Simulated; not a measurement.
`F[CH](F)[InH2]` + `CCO` → `CC[O][InH2]` + `FCF` at 700 K and 1 bar (ligand exchange at the In–C bond).

Calculated with an electronic-structure code (gas phase, PBE0-D4/def2-TZVP geometries, no zero-point term in ΔE). CCSD(T)/CBS adds triple-zeta CCSD(T) − MP2 to the extrapolated MP2 energy (def2 sets, frozen cores). This one scheme is used for every species. Elements past krypton have def2 core potentials. For In outer-core shells are correlated without core-valence functions, which leaves a few kJ/mol of doubt a bond. One conformer a species, not always the lowest.

| species | CCSD(T)/CBS energy (Eh) | H − E (kJ/mol) | S (J/(mol·K)) |
| --- | --- | --- | --- |
| `F[CH](F)[InH2]` | -429.19417 | 147.9 | 434.7 |
| `CCO` | -154.88256 | 262.0 | 346.5 |
| `CC[O][InH2]` | -345.28422 | 289.5 | 465.1 |
| `FCF` | -238.82660 | 120.2 | 293.9 |

H − E and S are ideal-gas, rigid-rotor, harmonic terms from PBE0-D4/def2-TZVP, for one conformer and one mirror image of each species. 1 Eh = 2625.50 kJ/mol, R = 8.31446 J/(mol·K).

Q: By hand: ΔE, ΔH, ΔS and ΔG.

A: ΔE = (-345.28422) + (-238.82660) − (-429.19417) − (-154.88256) = -0.03409 Eh = -89.5 kJ/mol. Δ(H − E) = 289.5 + 120.2 − 147.9 − 262.0 = -0.2, so ΔH = -89.7 kJ/mol. ΔS = 465.1 + 293.9 − 434.7 − 346.5 = -22.2 J/(mol·K). ΔG = -89.7 − 700 × (-22.2)/1000 = -74.2 kJ/mol.

Q: By hand: the equilibrium constant, and the temperature at which ΔG would vanish if ΔH and ΔS stayed fixed.

A: log₁₀ K = −ΔG/(RT ln 10) = 5.5. ΔG = 0 at ΔH/ΔS = 4041 K, far beyond where these terms or the molecules hold.

ΔH outweighs TΔS. A doubt of 5 kJ/mol in ΔE shifts log₁₀ K by 0.4 here. Other conformers and mirror images would add mixing entropy, several J/(mol·K) or more a flexible species. Modes under 60 cm⁻¹, often nearly free rotors, make the harmonic entropy too high. These are equilibria of isolated gas molecules and say nothing of rates. Largest T1 diagnostic: 0.016 (customary marks: 0.02 for closed shells, 0.045 for open ones).

Wall-clock times of runs on species here (5 to 11 atoms): PBE0-D4/def2-TZVP relaxation (4 runs), 2.4 s to 1.8 min each; PBE0-D4/def2-TZVP vibrational analysis (4 runs), 7 s to 5.3 min each. They ran on 2 threads of Arm Neoverse V2 (where recorded). Some hosts were shared, so the times are rough. The program was a development build.
